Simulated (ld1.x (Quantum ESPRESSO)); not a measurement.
# Configuration tests for Ga (Z = 31) (RRKJ)

* Element: Ga
* Generator: ld1.x (Quantum ESPRESSO) 7.5
* Type: norm-conserving RRKJ (Kleinman–Bylander form)
* Functional: LDA (PZ)
* Relativity: fully relativistic
* Frozen core: [Ne]
* Valence charge: 21
* Reference configuration: 3s2 3p6 3d10 4s1.5 4p0 (charge +1.5)
* Partial waves: 3s (bound): rc 0.95 bohr; 3p (bound): rc 1.10 bohr; 3d (bound): rc 0.90 bohr
* Local potential: the d channel
* Core correction: Bessel-smoothed model core, default radius (core density twice the valence density)
* rho0: 0.005

Open shells are filled in proportion to 2j + 1 (rel_dist='average').

Occupied shells without a wave of their own: 4s. They enter only through the test configuration that unscreens the potential, and ld1.x also counts them in the model core charge.

Energies are relative to the spin-unpolarised reference configuration 3s2 3p6 3d10 4s1.5 4p0; without spin polarisation the order of configurations can differ from experiment. The d channel is local and has no spin–orbit splitting in the pseudo-atom. The frozen-core shift is the all-electron ΔE with the core orbitals held at their reference shape minus the fully relaxed ΔE.

ld1.x takes every shell without a wave as core, so the model core holds the 4s electrons as well and exchange and correlation see them twice. This cancels in the reference configuration, but the file is broken for other ones, and its errors say nothing about a proper core correction.

| valence configuration | charge | ΔE all-electron (eV) | error AE − PS (meV) | frozen-core shift (meV) |
| --- | --- | --- | --- | --- |
| 3s2 3p6 3d10 4s2 4p1 | 0 | -15.413 | -355 | 0.0 |
| 3s2 3p6 3d10 4s2 4p0 | +1 | -9.523 | -82 | 0.0 |
| 3s2 3p6 3d10 4s1 4p0 | +2 | 11.980 | +15 | 0.0 |
| 3s2 3p6 3d10 4s0 4p0 | +3 | 43.580 | -301 | +0.1 |
| 3s2 3p6 3d9 4s2 4p1 | +1 | 12.551 | -316 | +0.3 |
| 3s2 3p6 3d9 4s2 4p2 | 0 | 4.986 | -673 | +0.5 |
| 3s2 3p6 3d9 4s0 4p0 | +4 | 107.801 | -568 | +0.1 |

The potential misses its own reference levels by up to 0.3 eV.

Cost: the run behind this took 3.9 s on one thread (processor not recorded).
